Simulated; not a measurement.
Reaction (substitution at a C–Ge bond): `[CH3][GeH2][CH2][AlH2]` + `BO` → `BO[CH2][AlH2]` + `[CH3][GeH3]`

Isolated molecules relaxed with PBE0-D4/def2-TZVP; ΔE leaves out vibrations. CCSD(T)/CBS adds triple-zeta CCSD(T) − MP2 to the extrapolated MP2 energy (def2 sets, frozen cores). This one scheme is used for every species. Functionals use def2-TZVPP. For Ge outer-core shells are correlated without core-valence functions, which leaves a few kJ/mol of doubt a bond. Scalar relativity is left out up to krypton. Each species was taken in one conformer, which may not be the lowest.

| level | ΔE (kJ/mol) |
| --- | --- |
| ωB97X-V | 101.4 |
| MP2/CBS(def2) | 123.9 |

Task: What does CCSD(T)/CBS give? (Estimate.)

Result: The calculation gave: +113.5 kJ/mol. The listed levels differ from it by -12.1, 10.4 kJ/mol.

Largest T1 diagnostic among the species: 0.014.

From PBE to PBE0 (25 % exact exchange), in def2-TZVPP and without D4, ΔE moves by +4.9 kJ/mol. The D4 term adds +6.3 kJ/mol with B3LYP and +3.6 kJ/mol with PBE0; it sums over pairs of atoms, weighted by their polarisabilities, and B3LYP, whose exchange is more repulsive, gets the larger term. In def2-TZVPP, CCSD(T) changes the Hartree–Fock value by +27.0 kJ/mol (the triples alone add +3.3 kJ/mol) and MP2 changes it by +37.4 kJ/mol.

B3LYP here is the variant with VWN-RPA as its local correlation; programs differ in this.

CCSD(T)/CBS has its own doubt, a few kJ/mol and more with outer-core shells, so smaller differences from it don't rank the levels.

Wall times of runs on species here (5 to 13 atoms): PBE0-D4/def2-TZVPP single point (4 runs), 0.65 to 4.3 s each on 2 to 4 threads; PBE0-D4/def2-TZVP vibrational analysis (3 runs), 13 s to 2.4 min each on 2 threads. They ran on Arm Neoverse V1 or Intel Xeon Platinum 8259CL (where recorded). Some hosts were shared, so the times are rough. The program was a development build.
